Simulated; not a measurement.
Effect of the nuclear size on neutral lawrencium, [Rn] 5f14 7s2 7p1. Method: Dirac Kohn-Sham, BLYP, spin-unpolarised, spherical densities, finite nucleus; open shells are shared between the two j in proportion to 2j + 1; Fermi nuclear charge, rms radius 5.95 fm; computed with a radial shooting solver on a logarithmic mesh with Libxc functionals. The rms radius is varied about that value; shifts are against it.

\begin{tabular}{lrrrrrrrrr}
rms radius (fm) & total energy shift (eV) & density at nucleus (e/bohr^3) & 1s1/2 shift (meV) & 2s1/2 shift (meV) & 6s1/2 shift (meV) & 6p1/2 shift (meV) & 7s1/2 shift (meV) & 7p1/2 shift (meV) & 7p3/2 shift (meV) \\ \hline
5.1675 & -267 & 1.748e+07 & -99200 & -18900 & -68.2 & -1.99 & -5.00 & 0.940 & 0.958 \\
5.3637 & -201 & 1.7e+07 & -74600 & -14200 & -51.2 & -1.50 & -3.76 & 0.706 & 0.720 \\
5.9465 & 0 & 1.575e+07 & 0.000 & 0.000 & 0.000 & 0.000 & 0.000 & 0.000 & 0.000 \\
6.339 & 138 & 1.501e+07 & 51300 & 9790 & 35.2 & 1.05 & 2.58 & -0.485 & -0.496 \\
7.4212 & 530 & 1.334e+07 & 197000 & 37500 & 135 & 4.09 & 9.90 & -1.86 & -1.90 \\
\end{tabular}

Slopes of the eigenvalues against <r^2> in GHz/fm^2, as finite differences over the two radii next to the reference (eigenvalue slopes, not the field-shift constants of lines): 1s1/2 2670000, 2s1/2 509000, 6s1/2 1830, 6p1/2 53.9, 7s1/2 134, 7p1/2 -25.2, 7p3/2 -25.8.

Cost: 5 timed runs behind this took 0.23 s of wall time each, on one thread of Arm Neoverse V2. The hosts were shared with other jobs.
